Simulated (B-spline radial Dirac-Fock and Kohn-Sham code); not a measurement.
Model: Dirac-Fock orbitals of the configuration average with a finite nucleus. Program: a radial B-spline solver.

Question: This computed X-ray form factor belongs to an atom or ion in its tabulated ground configuration. Which?

```tsv
sin θ/λ (Å⁻¹)	f₀
0.3	69.210
0.35	66.165
0.45	60.019
0.5	57.069
0.7	46.916
1.1	33.727
1.6	23.533
2	18.311
5	6.657
```

Answer: Pu¹⁴⁺, with 80 electrons in [Xe] 4f14 5d10 6s2. f₀ tends to the number of electrons as s goes to zero, which the first rows give only roughly, and the rate of fall reflects the nuclear charge, 94.

Question: This computed X-ray form factor belongs to an atom or ion in its tabulated ground configuration. Which?

```tsv
sin θ/λ (Å⁻¹)	f₀
0.1	28.972
0.15	28.938
0.2	28.889
0.3	28.752
0.45	28.447
0.7	27.690
0.8	27.309
0.9	26.887
3.5	12.297
```

Answer: Rf⁷⁵⁺, with 29 electrons in [Ar] 3d10 4s1. f₀ tends to the number of electrons as s goes to zero, which the first rows give only roughly, and the rate of fall reflects the nuclear charge, 104.

Question: This computed X-ray form factor belongs to an atom or ion in its tabulated ground configuration. Which?

| sin θ/λ (Å⁻¹) | f₀ |
| --- | --- |
| 0.1 | 55.015 |
| 0.15 | 53.834 |
| 0.7 | 30.864 |
| 1.8 | 13.949 |
| 2 | 12.635 |
| 2.5 | 9.635 |
| 3 | 7.382 |
| 5 | 4.208 |
| 6 | 3.405 |

Answer: Er¹²⁺, with 56 electrons in [Kr] 4d10 4f8 5s2. f₀ tends to the number of electrons as s goes to zero, which the first rows give only roughly, and the rate of fall reflects the nuclear charge, 68.
